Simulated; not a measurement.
Task: Coulomb parameter of the 4f shell of the samarium ion Sm+ in the model configuration [Xe] 4f5 6s1 6p1, as a second difference U = [E(n + 0.25) + E(n - 0.25) - 2 E(n)] / (0.25)^2 with all orbitals relaxed. "Bare": the charge of the atom changes with n. "Screened": the 6p shell takes up the change at fixed total charge, which measures U(4f,4f) + U(6p,6p) - 2 U(4f,6p). Method: Dirac Kohn-Sham, PBEsol, spin-unpolarised, spherical densities, point nucleus; open shells are shared between the two j in proportion to 2j + 1; computed with a radial shooting solver on a logarithmic mesh with Libxc functionals. Estimate both.

Result: U(bare) = 15.805 eV, U(screened by 6p) = 8.467 eV, against the Slater integral F0(4f,4f) = 27.626 eV with frozen orbitals.

Run times: 5 timed runs behind this needed 0.23 to 0.24 s of wall time each (median 0.24 s), on one thread (processor not recorded).
